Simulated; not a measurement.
Problem. Isoelectronic series with 45 electrons, all held in the configuration [Kr] 4d9, which need not be the ground one along the series. All-electron calculation, Dirac Kohn-Sham, LDA (Slater exchange, Perdew-Wang correlation), spin-unpolarised, spherical densities, finite nucleus; open shells are shared between the two j in proportion to 2j + 1; Fermi nuclear charge, rms radius of each element as measured or else 0.836 A^(1/3) + 0.57 fm. Program: a radial shooting solver on a logarithmic mesh with Libxc functionals. Total energies (hartree) and orbital eigenvalues (hartree):

| ion | E (hartree) | 4d5/2 | 4d3/2 | 4p3/2 | 4p1/2 |
|---|---|---|---|---|---|
| Sn5+ | -6167.19558 | -3.17124 | -3.21376 | -5.49387 | -5.78172 |
| Dy21+ | -11988.9075 | -25.15773 | -25.47577 | -30.15640 | -31.74237 |
| W29+ | -15745.9849 | -42.40108 | -43.02944 | -48.92730 | -51.97346 |
| Pb37+ | -20126.8816 | -63.72459 | -64.84239 | -71.98200 | -77.39695 |
| Th45+ | -25196.5062 | -89.12322 | -90.96990 | -99.38378 | -108.5008 |
| Cf53+ | -31047.2778 | -118.6059 | -121.4921 | -131.2199 | -145.9957 |
| Sg61+ | -37809.8751 | -152.1884 | -156.5079 | -167.5957 | -190.9363 |
| Fl69+ | -45681.2743 | -189.8885 | -196.1310 | -208.6305 | -244.9620 |

Estimate the row of Ce13+.

Solution. E (hartree) -8807.7398; 4d5/2 -12.03242; 4d3/2 -12.16891; 4p3/2 -15.64720; 4p1/2 -16.38402.

Run times: 9 timed runs behind this took 0.1 to 0.12 s of wall time each (median 0.11 s), on one thread (processor not recorded).
